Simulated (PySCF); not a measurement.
**Level sweep**

Species: metadifluorobenzene, C6H4F2.
InChI=1S/C6H4F2/c7-5-2-1-3-6(8)4-5/h1-4H

PySCF, dipoles from the SCF density, polarisabilities from static response with core orbitals frozen. Geometry: PBE0-D3(BJ)/def2-SVP; no solvent, vibrations or thermal averaging.

Task: How do dipole and polarisability depend on functional and basis here?

Result: 

| level | μ (D) | error (%) | α (au) | anisotropy (au) |
| --- | --- | --- | --- | --- |
| LDA/def2-SVPD | 1.375 | -13.0 | 70.17 | 41.30 |
| PBE/def2-SVPD | 1.323 | -16.3 | 69.81 | 41.57 |
| B3LYP/def2-SVPD | 1.478 | -6.5 | 68.38 | 40.06 |
| PBE0/def2-SVPD | 1.463 | -7.4 | 67.71 | 39.40 |
| BHandHLYP/def2-SVPD | 1.619 | +2.5 | 66.48 | 38.12 |
| CAM-B3LYP/def2-SVPD | 1.543 | -2.3 | 67.66 | 39.26 |
| wB97X-D/def2-SVPD | 1.493 | -5.5 | 67.81 | 38.45 |
| LC-wPBE/def2-SVPD | 1.528 | -3.3 | 66.57 | 38.35 |
| HF/def2-SVPD | 1.729 | +9.4 | 64.94 | 35.56 |
| PBE0/6-31G* | 1.257 | -20.4 | 55.47 | 48.86 |
| PBE0/def2-SVP | 1.338 | -15.3 | 57.99 | 43.63 |
| PBE0/6-31+G* | 1.522 | -3.7 | 65.32 | 40.04 |
| PBE0/aug-cc-pVDZ | 1.404 | -11.2 | 69.24 | 39.40 |
| PBE0/def2-TZVP | 1.374 | -13.0 | 65.67 | 40.88 |

Reference dipole: 1.580 D (measured, gas; NIST CCCBDB Release 22 (SRD 101), experimental dipoles). The anisotropy is √(½[(α1 − α2)² + (α2 − α3)² + (α3 − α1)²]). For the dipole, the smallest error is 2.3% (CAM-B3LYP/def2-SVPD) and the largest 20.4% (PBE0/6-31G*). The dipole runs from 1.26 D (PBE0/6-31G*) to 1.73 D (HF/def2-SVPD). No reference polarisability is at hand; against PBE0 in the largest diffuse basis at hand (aug-cc-pVDZ) the other PBE0 rows deviate by 6-31G* -20%, def2-SVP -16%, 6-31+G* -6%, def2-SVPD -2%, def2-TZVP -5%. In one basis (def2-SVPD) the functionals order the polarisability from HF (lowest) to LDA (highest), a spread of 8%. With PBE0 the polarisability is 59.71 au without diffuse functions (mean of 6-31G*, def2-SVP and def2-TZVP) and 67.42 au with them (mean of 6-31+G*, def2-SVPD and aug-cc-pVDZ). Measured values can belong to vibrating molecules; the computed ones are for one fixed geometry.

Time and hardware: 13 timed runs behind this (inputs of 12 atoms) needed 17 s to 2.1 min of wall time each (median 74 s), on one thread (processor not recorded). Among them: TDDFT PBE0/6-31G*, 17 s; TDDFT PBE0/6-31+G*, 26 s; TDDFT PBE0/def2-TZVP, 62 s; TDDFT B3LYP/def2-SVPD, 76 s; TDDFT CAM-B3LYP/def2-SVPD, 1.7 min; TDDFT LC-wPBE/def2-SVPD, 2.1 min. Each time covers all that its run computed.
